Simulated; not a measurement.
Computed with an electronic-structure code on PBE0-D4/def2-TZVP structures; ΔE is electronic, products minus reactants. CCSD(T)/CBS adds triple-zeta CCSD(T) − MP2 to the extrapolated MP2 energy (def2 sets, frozen cores). Functionals use def2-TZVPP. For Ge outer-core shells are correlated without core-valence functions, which leaves a few kJ/mol of doubt a bond. Scalar relativity is left out up to krypton. One conformer a species, not always the lowest.

`FC(F)(F)O[SiH](Cl)Cl` + `[NH2][GeH2][Cl]` → `[Cl][GeH2][NH][SiH](Cl)Cl` + `OC(F)(F)F`  (ligand exchange at the Si–O bond)

`FC(F)(F)O[SiH](Cl)Cl`:

Z-matrix (Å, degrees):
```
C
F 1 1.330
F 1 1.341 2 107.5
F 1 1.324 2 108.2 3 -116.5
O 1 1.338 2 111.5 3 122.8
Si 5 1.654 1 129.0 2 -91.2
Cl 6 2.024 5 110.1 1 54.7
Cl 6 2.019 5 104.5 1 173.9
H 6 1.467 5 110.8 1 -67.0
```

`[NH2][GeH2][Cl]`:

Z-matrix (Å, degrees):
```
Ge
Cl 1 2.176
N 1 1.818 2 112.8
H 1 1.530 2 105.8 3 -118.7
H 1 1.530 2 105.8 3 118.7
H 3 1.010 1 115.0 2 -64.0
H 3 1.010 1 115.0 2 64.0
```

`[Cl][GeH2][NH][SiH](Cl)Cl`:

Z-matrix (Å, degrees):
```
Ge
N 1 1.831
Cl 1 2.158 2 109.5
H 1 1.531 2 106.9 3 -115.6
H 1 1.525 2 110.8 3 117.6
Si 2 1.700 1 130.0 3 -72.0
H 2 1.011 1 113.4 3 96.3
Cl 6 2.046 2 110.3 1 -133.4
Cl 6 2.040 2 107.5 1 -13.6
H 6 1.473 2 114.9 1 107.0
```

`OC(F)(F)F`:

Z-matrix (Å, degrees):
```
C
F 1 1.340
F 1 1.319 2 108.6
O 1 1.341 2 112.3 3 -120.0
F 1 1.340 2 106.5 3 116.8
H 4 0.964 1 109.1 2 -59.9
```

```csv
level,ΔE (kcal/mol),difference from CCSD(T)/CBS
r2SCAN-D4,5.2,1.2
PBE,4.9,0.9
r2SCAN,5.4,1.4
HF/def2-TZVPP,6.0,2.0
MP2/def2-TZVPP,3.4,-0.6
SCS-MP2/def2-TZVPP,4.1,0.1
CCSD/def2-TZVPP,4.2,0.2
CCSD(T)/def2-TZVPP,4.0,0.0
MP2/CBS(def2),3.4,-0.6
CCSD/CBS(def2),4.3,0.3
CCSD(T)/CBS,4.0,0
```

Largest T1 diagnostic among the species: 0.011.

The D4 term adds −1.5 kcal/mol with B3LYP and −0.8 kcal/mol with PBE0; it sums over pairs of atoms, weighted by their polarisabilities, and B3LYP, whose exchange is more repulsive, gets the larger term. In def2-TZVPP, CCSD(T) changes the Hartree–Fock value by −2.0 kcal/mol (the triples alone add −0.3 kcal/mol) and MP2 changes it by −2.6 kcal/mol.

B3LYP here is the variant with VWN-RPA as its local correlation; programs differ in this.

CCSD(T)/CBS has its own doubt, a few kJ/mol and more with outer-core shells, so smaller differences from it don't rank the levels.

Wall times of runs on species here (6 to 10 atoms): PBE0-D4/def2-TZVPP single point (4 runs), 1.6 to 3.2 s each on 2 threads, plus one NVIDIA H100 GPU for 2 of the runs; r2SCAN-D4/def2-TZVPP single point (4 runs), 2.4 to 3.7 s each on 2 threads, plus one NVIDIA H100 GPU for 2 of the runs; PBE0-D4/def2-TZVP relaxation (4 runs), 16 to 63 s each on 2 threads, plus one NVIDIA H100 GPU for 2 of the runs; CCSD(T)/def2-TZVPP single point (4 runs), 6.5 to 46 s each on 2 threads, plus one NVIDIA H100 GPU for 2 of the runs; PBE0-D4/def2-TZVP vibrational analysis (2 runs), 60 to 70 s each on 2 threads. The processor was AMD EPYC 7R13 (where recorded). Some hosts and some GPUs were shared, and the program was a development build.
